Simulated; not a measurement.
Zero-point energy: PBE against PBE0 for 16 heavy main-group (beyond krypton) species (kcal/mol; each level at its own relaxed geometries; where no basis is named, def2-TZVP with def2 ECPs; DFT functionals carry a dispersion term only where D3 is named).

| species | quantity | PBE | PBE0 | PBE − PBE0 |
|---|---|---|---|---|
| SnH(SiH3)3, singlet | harmonic zero-point energy | 48.85 | 50.50 | -1.66 |
| [GaI2]+, singlet | harmonic zero-point energy | 0.97 | 1.01 | -0.05 |
| TeF4, singlet | harmonic zero-point energy | 4.98 | 5.44 | -0.46 |
| dimethyl telluride (SMILES C[Te]C), singlet | harmonic zero-point energy | 44.47 | 45.86 | -1.39 |
| [SnCl3]+, singlet | harmonic zero-point energy | 2.18 | 2.33 | -0.15 |
| SbCl5, singlet | harmonic zero-point energy | 3.74 | 4.03 | -0.29 |
| [InI2]+, singlet | harmonic zero-point energy | 0.78 | 0.82 | -0.04 |
| GeI4, singlet | harmonic zero-point energy | 1.76 | 1.88 | -0.12 |
| SnH2(SiH3)2, singlet | harmonic zero-point energy | 37.91 | 39.23 | -1.32 |
| SnF4, singlet | harmonic zero-point energy | 4.74 | 5.09 | -0.35 |
| InI3, singlet | harmonic zero-point energy | 1.03 | 1.10 | -0.06 |
| GaI3, singlet | harmonic zero-point energy | 1.29 | 1.36 | -0.07 |
| [HI2Si]+, singlet | harmonic zero-point energy | 6.08 | 6.35 | -0.26 |
| SnI4, singlet | harmonic zero-point energy | 1.45 | 1.55 | -0.10 |
| SnCl4, singlet | harmonic zero-point energy | 2.87 | 3.06 | -0.18 |
| InBr3, singlet | harmonic zero-point energy | 1.33 | 1.41 | -0.08 |

Over these rows PBE lies above PBE0 in 0 and below it in 16. Mean signed difference -0.41 kcal/mol (median -0.17), mean absolute 0.41 kcal/mol. Range: -1.66 (SnH(SiH3)3, singlet) to -0.04 ([InI2]+, singlet); the mean absolute value is 3.8 % of the mean PBE0 value.

PBE0 is itself an approximate functional, so these are differences between two approximations. How the rows were picked: each rests on the lowest structure that PBE0 found for a species, here main-group singlets alone, and only if it has the bonds drawn (isomer and cluster sets apart). 33 such values of this class stand on points that pass the checks (modes over 15 cm⁻¹, clear bonding, no singlet with degenerate open orbitals and, where defined, T1 under 0.022 for singlets or 0.03 for open shells and <S²> within 0.1 of the pure value); species with a large T1 in CCSD(T) are not taken. For 33 of them PBE reaches like points (same bonds, angles within 12°, torsions within 30°, angle sums at three-coordinate atoms within 8°) that pass too. These 16, one a species, are a random draw from those not tabulated elsewhere. Differences are taken before rounding.

Spin–orbit coupling, which matters for heavy atoms, is left out in all rows.
